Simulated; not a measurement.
The molybdenum ion Mo4+, configuration [Ar] 3d10 4s1 4p6 4d2 4f1 (not the ground configuration). All-electron calculation, scalar-relativistic Kohn-Sham, PBE, spin-polarised, spherical densities, finite nucleus; open shells are filled with parallel spins first (spin-orbit coupling, left out, can overturn this in heavy ions); Fermi nuclear charge, rms radius 4.4091 fm. Program: a radial shooting solver on a logarithmic mesh with Libxc functionals.

Radial electron density D(r) = 4 pi r^2 rho(r):

```
   r/bohr * D(r) (the largest magnitude, 65.6, reaches the edge; | marks zero)
 0.004274 |       *
 0.004936 |         *
 0.005701 |            *
 0.006531 |               *
 0.007543 |                  *
 0.008711 |                     *
 0.009981 |                         *
  0.01153 |                             *
  0.01331 |                                 *
  0.01537 |                                     *
  0.01761 |                                        *
  0.02034 |                                          *
  0.02349 |                                           *
  0.02691 |                                           *
  0.03108 |                                          *
   0.0359 |                                        *
  0.04113 |                                      *
   0.0475 |                                     *
  0.05485 |                                     *
  0.06335 |                                        *
  0.07258 |                                            *
  0.08382 |                                                 *
   0.0968 |                                                     *
   0.1109 |                                                      *
   0.1281 |                                                    *
   0.1479 |                                              *
   0.1695 |                                        *
   0.1957 |                                   *
    0.226 |                                 *
    0.261 |                                    *
   0.2991 |                                       *
   0.3454 |                                         *
   0.3989 |                                      *
    0.457 |                               *
   0.5278 |                      *
   0.6095 |              *
   0.6983 |          *
   0.8064 |        *
   0.9314 |        *
    1.076 |        *
    1.232 |      *
    1.423 |     *
    1.644 |   *
    1.883 | *
    2.175 |*
    2.511 |*
    2.877 *
    3.323 *
    3.838 *
    4.432 *
    5.078 *
    5.864 *
    6.773 *
    7.759 *
```

D(r) has 3 maxima, at r = 0.0248, 0.109, 0.343 bohr, and minima at 0.0494, 0.221 bohr, inside which lie 2.02, 11.13 electrons.

The calculation behind this took 0.23 s of wall time on one thread (processor not recorded).
